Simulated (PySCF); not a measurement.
Intended: NO, charge -1, triplet, at a GFN2-xTB geometry (a state made from the parent by changing its charge; the spin is typed, not shown lowest), DF-MP2/cc-pVDZ (PySCF).

PySCF was given this input:
```python
from pyscf import gto, scf, mp

mol = gto.M(
    atom='''
N    -0.000000   -0.000000   -0.690493
O     0.000000    0.000000    0.604181
''',
    basis='cc-pvdz',
    charge=-1,
    spin=2,
    verbose=3,
)

mf = scf.UHF(mol)
mf = mf.density_fit(auxbasis='def2-universal-jkfit')
mf.kernel()

pt = mp.MP2(mf, frozen=[1, 2])
pt.kernel()
print('E(MP2) = %.10f' % pt.e_tot)
```

It wrote (shortened):

```
converged SCF energy = -129.217911435669  <S^2> = 2.0260656  2S+1 = 3.017327
E(DFUMP2) = -129.46582922033  E_corr = -0.247917784661271
E(SCS-DFUMP2) = -129.449117164838  E_corr = -0.231205729168594
E(MP2) = -129.4658292203
```

Problem. Diagnose this run.

Solution. The frozen orbitals were listed from 1, but PySCF counts from 0. The run ends without an error, but with the wrong result: -129.46583 Eh against -129.52551 Eh for the correct input (37.45 kcal/mol). Signs: MP2 correlation energy -0.2479 Eh in place of -0.3076 Eh. Mend: frozen=2.
```diff
-pt = mp.MP2(mf, frozen=[1, 2])
+pt = mp.MP2(mf, frozen=2)
 pt.kernel()
```
